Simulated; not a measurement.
Task: Coulomb parameter of the 4f shell of neutral gadolinium in the model configuration [Xe] 4f5 5d1 6s2 6p2, as a second difference U = [E(n + 0.25) + E(n - 0.25) - 2 E(n)] / (0.25)^2 with all orbitals relaxed. "Bare": the charge of the atom changes with n. "Screened": the 6p shell takes up the change at fixed total charge, which measures U(4f,4f) + U(6p,6p) - 2 U(4f,6p). All-electron calculation, scalar-relativistic Kohn-Sham, SCAN, spin-unpolarised, spherical densities, finite nucleus; meta-GGA in the generalised Kohn-Sham scheme; Fermi nuclear charge, rms radius 5.1569 fm. Program: a radial shooting solver on a logarithmic mesh with Libxc functionals. Estimate both.

Result: U(bare) = 17.026 eV, U(screened by 6p) = 10.918 eV, against the Slater integral F0(4f,4f) = 32.432 eV with frozen orbitals. The step up makes a negative ion, whose loosely bound charge lowers the bare value.

Timing: 5 timed runs behind this took 0.18 to 0.19 s of wall time each (median 0.18 s), on one thread (processor not recorded).
